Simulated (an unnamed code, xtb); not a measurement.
## Relative energy of two isomers of C6H3NO

We compare X, `C=C1C(=O)C=C1C#N`, a singlet, with Y, `C#C/C=C(/C#N)C=O`, a singlet. Both are isolated molecules in the gas phase, relaxed with B3LYP-D3(BJ)/def2-SVP; each stands in its lowest conformer found.

X (Å):

```yaml
atoms:
  - { symbol: C, position_ang: [0.0561, -2.7151, 0.3200] }
  - { symbol: C, position_ang: [-0.2040, -1.4154, 0.2030] }
  - { symbol: C, position_ang: [-0.1582, -0.1794, 1.1108] }
  - { symbol: C, position_ang: [-0.6423, 0.6390, -0.0728] }
  - { symbol: C, position_ang: [-0.6744, -0.4777, -0.8627] }
  - { symbol: C, position_ang: [-1.0251, -0.7039, -2.2186] }
  - { symbol: N, position_ang: [-1.3054, -0.9216, -3.3245] }
  - { symbol: O, position_ang: [0.1326, 0.0362, 2.2498] }
  - { symbol: H, position_ang: [0.4016, -3.1170, 1.2755] }
  - { symbol: H, position_ang: [-0.0661, -3.4035, -0.5201] }
  - { symbol: H, position_ang: [-0.8769, 1.6887, -0.2497] }
```

Y (Å):

```xyz
11

C    -3.0541   -1.7280   -0.2304
C    -1.8987   -1.5836    0.1173
C    -0.5699   -1.4591    0.5881
C     0.4318   -0.7869   -0.0487
C     1.7431   -0.7271    0.5238
C     0.2178   -0.0912   -1.3517
N     2.8060   -0.6781    0.9868
O     1.0833    0.5099   -1.9366
H    -4.0740   -1.8496   -0.5471
H    -0.3463   -1.9487    1.5423
H    -0.8229   -0.1745   -1.7448
```

Estimate which is lower in electronic energy at CCSD(T)/def2-SVP + ΔMP2/def2-TZVPP, and by roughly how much.

The CCSD(T)/def2-SVP + ΔMP2/def2-TZVPP calculation puts structure X lower, by 11.4 kcal/mol.

Level by level:

| level | geometry | E(Y) − E(X) (kcal/mol) | departure from the last row (kcal/mol) | job, with rough time for the two |
| --- | --- | --- | --- | --- |
| GFN2-xTB | GFN2-xTB | +13.9 | +2.5 | optimisation |
| HF/STO-3G | GFN2-xTB | +20.0 | +8.6 | single point, 0.69 s |
| r2SCAN-D4/def2-SVP | GFN2-xTB | +16.3 | +4.9 | single point, 3.9 s |
| B3LYP-D3(BJ)/def2-SVP | B3LYP-D3(BJ)/def2-SVP | +12.9 | +1.5 | optimisation, 54 s |
| HF/def2-SVP | B3LYP-D3(BJ)/def2-SVP | +10.1 | −1.4 | part of the CCSD(T) run |
| MP2/def2-SVP | B3LYP-D3(BJ)/def2-SVP | +9.8 | −1.6 | part of the CCSD(T) run |
| CCSD(T)/def2-SVP | B3LYP-D3(BJ)/def2-SVP | +10.7 | −0.8 | single point |
| CCSD(T)/def2-SVP + ΔMP2/def2-TZVPP | B3LYP-D3(BJ)/def2-SVP | +11.4 |  | single point, 97 s |

As drawn, Y has 1 C≡C in place of 1 C=C, 1 C–C. Structure X has a 4-membered ring, Y no ring.

The levels shown agree on the order. The largest departure from CCSD(T)/def2-SVP + ΔMP2/def2-TZVPP is that of HF/STO-3G, 8.6 kcal/mol. The last row adds to CCSD(T) the change of the MP2 difference between the two basis sets, here +0.8 kcal/mol.

With thermal terms from frequencies at re-optimised GFN2-xTB minima (ideal gas, soft modes damped towards free rotors, one conformer each, 298.15 K, 1 atm): the zero-point term adds −1.6 kcal/mol; ΔH is +10.5 and ΔG +9.0 kcal/mol.

The correlated steps freeze 8 core orbitals. Run with the unnamed code, xtb 6.7.1; the last row on 2 threads of Intel(R) Xeon(R) Processor @ 2.70GHz on a shared host.
